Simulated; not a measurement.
Results of a calculation; reference values are marked as such.
All-electron atom: Ts- in [Rn] 5f14 6d10 7s2 7p6.

Code: a radial shooting solver on a logarithmic mesh with Libxc functionals. Model: scalar-relativistic Kohn-Sham, PBE, spin-polarised, spherical densities, finite nucleus; Fermi nuclear charge, rms radius 6.13 fm (estimated from 0.836 A^(1/3) + 0.57 fm); hard spherical wall at 4 bohr.

Energy parts (hartree):
| part | energy |
|---|---|
| total | -52887.5843 |
| kinetic | 73101.1372 |
| electron-nucleus | -143793.9627 |
| Hartree | 18549.6832 |
| exchange-correlation | -744.4420 |

Orbitals (lengths in bohr, moments of r in powers of bohr; r(max) is where P^2 peaks; r(90%) holds 90 % of the orbital's charge):
orbital  occ.  eigenvalue (hartree)  r(90%)       <r>    r(max)
1s          2             -7984.028  0.0173  0.008966  0.004617
2s          2             -1663.057  0.0601   0.03774   0.03127
2p          6             -1205.447  0.0647   0.03921   0.02996
3s          2             -450.4753   0.147   0.09922   0.09150
3p          6             -329.1923   0.166    0.1105    0.1018
3d         10             -262.4671   0.159    0.1026   0.08482
4s          2             -131.5095   0.303    0.2116    0.2033
4p          6             -92.35692   0.348    0.2416    0.2319
4d         10             -67.03054   0.367    0.2499    0.2351
4f         14             -44.42563   0.358    0.2361    0.1973
5s          2             -35.47437   0.582    0.4142    0.4031
5p          6             -22.29229   0.685    0.4853    0.4684
5d         10             -12.90013   0.781    0.5440    0.5136
5f         14              -4.43222   0.931    0.6255    0.5555
6s          2              -6.86006    1.15    0.8220    0.7833
6p          6              -3.08268    1.45     1.027    0.9544
6d         10              -0.46318    2.02     1.369     1.184
6f          0               1.12143    3.13     2.276     2.318
7s          2              -0.26837    2.66     1.874     1.702
7p          6               0.45027    3.11     2.319     2.301
7d          0               1.13867    3.33     2.530     2.768

The highest occupied level is 7p at 12.252 eV. Summed over all electrons, <r^2> = 86.40 bohr^2, which gives a Langevin (diamagnetic) susceptibility term of -68.4 x 10^-6 cm^3/mol. The density falls to 0.001 e/bohr^3 at r = 3.76 bohr. The pressure on the wall is 229 GPa. The electron density at the nucleus is 6.518e+07 e/bohr^3 (large components only).

The calculation behind this needed 0.31 s of wall time on one thread (processor not recorded).
